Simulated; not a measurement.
The same ligand exchange along the group O, S, Se, Te.

Calculated with an electronic-structure code (gas phase, PBE0-D4/def2-TZVP geometries, no zero-point term in ΔE). CCSD(T)/CBS is the MP2 limit (def2-TZVPP, def2-QZVPP) plus CCSD(T) − MP2 in def2-TZVPP, frozen cores. This one scheme is used for every species. DFT in def2-TZVPP. Elements past krypton have def2 core potentials. For I, Se, Te outer-core shells are correlated without core-valence functions, which leaves a few kJ/mol of doubt a bond. Scalar relativity is left out up to krypton. One conformer a species, not always the lowest.

| reaction | ωB97M-V (eV) | MP2/CBS(def2) (eV) | PBE-D4 (eV) | B2PLYP (eV) |
| --- | --- | --- | --- | --- |
| `C[CH2][AlH][OH]` + HI → `C[CH2][AlH][I]` + H₂O | -0.22 | -0.38 | -0.27 | -0.17 |
| `C[CH2][AlH][SH]` + HI → `C[CH2][AlH][I]` + H₂S | -0.41 | -0.51 | -0.37 | -0.41 |
| `C[CH2][AlH][SeH]` + HI → `C[CH2][AlH][I]` + H₂Se | -0.34 | -0.40 | -0.30 | -0.34 |
| `C[CH2][AlH][TeH]` + HI → `C[CH2][AlH][I]` + H₂Te | -0.39 | -0.37 | -0.31 | -0.38 |

Q: Give the CCSD(T)/CBS values in the same order. (Estimate.)

A: the program gave: -0.30, -0.45, -0.35, -0.36 eV.

Largest T1 diagnostic: 0.011, for `C[CH2][AlH][OH]`.

Wall times of runs on species here (2 to 11 atoms): PBE0-D4/def2-TZVPP single point (10 runs), 0.2 to 8.5 s each; MP2/def2-QZVPP single point (5 runs), 17 to 55 s each. They ran on 2 to 4 threads of various AMD EPYC and Arm Neoverse processors (where recorded). Some hosts were shared, and the program was a development build.
